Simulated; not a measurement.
Cartesian coordinates (Å):
```xyz
6

C      2.3737     0.2847    -0.0475
N      1.2147     0.1087    -0.0220
Si    -0.4912    -0.1765     0.0173
Cl    -1.4539     1.6111    -0.0845
H     -0.8369    -0.9921    -1.1600
H     -0.8065    -0.8358     1.2967
```
Charge +1, spin multiplicity 2.

These are the program with frozen-core CCSD(T)/def2-TZVPP // PBE0-D4/def2-TZVP values and carry that method's errors. The geometry is that of the parent before the electron was removed. The unrestricted HF reference of this cation is strongly spin-contaminated: ⟨S²⟩ = 1.14, well above the value for a pure doublet.

```
Property                        Value
----------------------  -------------
HF energy               -841.64498 Ha
MP2 correlation energy    -0.56476 Ha
```

Estimate the CCSD correlation energy, the (T) correction, the total energy and the T1 diagnostic.


* **CCSD correlation energy**: -0.62386 Ha
* **(T) correction**: -0.02960 Ha
* **CCSD(T) total energy**: -842.29844 Ha
* **T1 diagnostic**: 0.045

The large T1 and the spin contamination both show that the HF determinant is a poor reference for this cation, so these coupled-cluster energies should be treated with caution.
